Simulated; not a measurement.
Two structures of CH$_{4}$OSSi, singlet, reached by relaxing down either side of one saddle point (PBE0-D4/def2-TZVP). Energies are electronic, without zero-point energy. Basis: def2-TZVPP and def2-QZVPP; cores frozen in the correlated methods. Extrapolation: Hartree–Fock as exp(−7.88 √X), correlation as X^−2.97. First:

```
atom    x (Å)    y (Å)    z (Å)
  H1  -0.7969  -0.9283  -2.1430
  O2  -0.0722  -0.6526  -1.5550
  C3  -0.6130  -0.2197  -0.4181
 Si4   0.6785   0.3848   0.8404
  S5  -2.2128  -0.1931  -0.1420
  H6   1.6905  -0.6842   1.0355
  H7   1.3378   1.5895   0.2753
  H8  -0.0117   0.7036   2.1069
```

Second:

```tsv
atom	x (Å)	y (Å)	z (Å)
H1	-2.1352	-0.8849	-1.7391
O2	0.4343	-0.5650	-1.6763
C3	-0.1561	-0.2654	-0.6740
Si4	0.7699	0.4102	0.8754
S5	-1.9272	-0.4054	-0.4983
H6	1.7378	-0.6312	1.2930
H7	1.4758	1.6442	0.4574
H8	-0.1992	0.6975	1.9619
```

Q: Which bonds change from the first to the second?

A: CH₄OSSi ([OH][C]([SiH3])[S]) → CH₄OSSi ([O][C]([SiH3])[SH]); bonds formed: H1–S5; bonds broken: H1–O2.

Q: Give the saddle point's structure and its height above each. (Judge from chemistry; the value comes from the calculation.)

A: Computed: 125.3 kJ/mol above the first and 123.9 kJ/mol above the second (CCSD(T) at an estimated basis limit (MP2 extrapolated from triple and quadruple zeta, plus CCSD(T) − MP2 in triple zeta)).
H1  (-1.301, -0.825, -1.821)
O2  (0.028, -0.647, -1.615)
C3  (-0.424, -0.241, -0.505)
Si4  (0.734, 0.401, 0.866)
S5  (-2.109, -0.354, -0.476)
H6  (1.734, -0.660, 1.131)
H7  (1.392, 1.620, 0.338)
H8  (-0.054, 0.708, 2.081)
(Å)

The T1 diagnostic stays at or below 0.022.

Labels in which every atom is bracketed show which atoms are joined, not bond orders.

For scale, one of the runs: CCSD(T)/def2-TZVPP, 202 basis functions, launched by `dft run in.yaml --threads 4 --pin off --events-out ev --progress --plain --max-ram 9574MiB`. Hardware: 4 CPU threads of an Arm Neoverse N1, shared host. Wall time 59 s; peak host memory 2.4 GiB.
